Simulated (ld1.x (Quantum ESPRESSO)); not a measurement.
## Plane-wave convergence, TM potential for protactinium (Pa)

| Property | Result |
| --- | --- |
| Element | protactinium (Pa) |
| Generator | ld1.x (Quantum ESPRESSO) 7.5 |
| Type | norm-conserving Troullier–Martins (Kleinman–Bylander form) |
| Functional | LDA (PZ) |
| Relativity | scalar-relativistic |
| Frozen core | [Rn] |
| Valence charge | 5 |
| Reference configuration | 5f2 6d1 7s1.5 7p0 (charge +0.5) |
| Partial waves | 7s (bound): rc 2.85 bohr; 7p (bound, empty): rc 4.20 bohr; 5f (bound): rc 1.90 bohr; 6d (bound): rc 2.70 bohr |
| Local potential | the d channel |
| Core correction | a·sin(br)/r model core, default radius (core density twice the valence density) |

The pseudo-atom Hamiltonian at the reference potential is diagonalised in spherical Bessel functions j_l(qr) that vanish at 20 bohr, with q² up to the cutoff. All-electron valence levels (Ry): 7s -0.4987, 7p -0.2394, 5f -0.3938, 6d -0.3794.

Problem. How do the lowest levels (Ry) of each channel move with the cutoff, and are there ghosts?

Solution.

| cutoff (Ry) | s #1 | s #2 | s #3 | p #1 | f #1 | d #1 | Σ f·Δε (mRy) |
| --- | --- | --- | --- | --- | --- | --- | --- |
| 8 | -0.5417 | -0.4935 | -0.0931 | -0.2393 | 0.0117 | -0.3772 | 820.7 |
| 12 | -0.5497 | -0.4964 | -0.0932 | -0.2394 | 0.0114 | -0.3790 | 814.3 |
| 18 | -0.5595 | -0.4982 | -0.0934 | -0.2394 | 0.0111 | -0.3793 | 810.5 |
| 21 | -0.5600 | -0.4983 | -0.0934 | -0.2394 | 0.0108 | -0.3794 | 809.8 |
| 30 | -0.5609 | -0.4985 | -0.0934 | -0.2394 | 0.0076 | -0.3794 | 803.0 |
| 40 | -0.5612 | -0.4986 | -0.0934 | -0.2394 | -0.0973 | -0.3794 | 593.2 |
| 50 | -0.5614 | -0.4986 | -0.0934 | -0.2394 | -0.2987 | -0.3794 | 190.1 |
| 60 | -0.5614 | -0.4986 | -0.0934 | -0.2394 | -0.3676 | -0.3794 | 52.4 |
| 70 | -0.5614 | -0.4987 | -0.0934 | -0.2394 | -0.3887 | -0.3794 | 10.2 |
| 90 | -0.5614 | -0.4987 | -0.0934 | -0.2394 | -0.3936 | -0.3794 | 0.3 |
| 110 | -0.5614 | -0.4987 | -0.0934 | -0.2394 | -0.3937 | -0.3794 | 0.1 |
| 400 | -0.5614 | -0.4987 | -0.0934 | -0.2394 | -0.3938 | -0.3794 | 0.0 |

Result: ghost state, extra bound levels that the all-electron valence spectrum of the same l lacks: s at -7.6 eV (a true bound ghost makes a file unfit for plane-wave use); 10 mRy is reached at 80 Ry and 1 mRy at 90 Ry.

6 of 9 tests not solved or not reliable.

The calculation behind this needed 3.8 s of wall time on one thread (processor not recorded).
